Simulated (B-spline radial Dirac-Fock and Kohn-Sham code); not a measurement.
## Photoelectron lines of Pa³⁺ at 112 eV

System: protactinium as Pa³⁺ in the configuration 1s2 2s2 2p6 3s2 3p6 3d10 4s2 4p6 4d10 4f14 5s2 5p6 5d10 5f2 6s2 6p6.

The run's input, task.json:

```json
{"items": [{
  "Z": 91,
  "q": 3,
  "cfg": [[1, 0, 2], [2, 0, 2], [2, 1, 6], [3, 0, 2], [3, 1, 6], [3, 2, 10], [4, 0, 2], [4, 1, 6], [4, 2, 10], [4, 3, 14], [5, 0, 2], [5, 1, 6], [5, 2, 10], [5, 3, 2], [6, 0, 2], [6, 1, 6]],
  "A": 231,
  "rrms": 5.6995,
  "do": ["binding", "quiet", "photo"],
  "hv": [56.1, 57.6, 59.6, 65.6, 95.9, 112.0, 125.0, 255.0, 450.0, 581.0, 880.0, 1340.0, 3230.0, 5060.0, 11400.0, 14200.0, 17600.0, 23500.0, 28900.0, 30300.0, 58700.0, 90000.0, 108000.0, 130000.0]
}]}
```

Launch: `python xray_run.py task.json out`

The computed values come from a radial finite-basis atomic code: the independent-particle Dirac-Slater model, thresholds from Dirac-Fock. The asymmetry parameter β is from the dipole term alone. Kinetic energies are from the vacuum level. Open shells are spread statistically over j, without multiplet splitting.

```
subshell  electrons  binding (eV)  kinetic (eV)  σ (kb)      β
   5f5/2       0.86         28.54         83.46     300   0.72
   5f7/2       1.14         27.92         84.08       ?      ?
      6s          2         76.21         35.79    58.7  -0.23
   6p1/2          2         55.44         56.56     183   1.31
   6p3/2          4         46.58         65.42     195  -0.06
```

Q: What are σ and β for 5f7/2?

A: σ = 357 kb, the largest of all subshells and 33 % of the total, and β = 0.77.

At such low photon energies correlation between channels can change these cross sections by tens of per cent.

Run: 16 s of CPU time on 1 thread of Intel(R) Xeon(R) Platinum 8488C (shared host), peak memory 0.52 GiB.
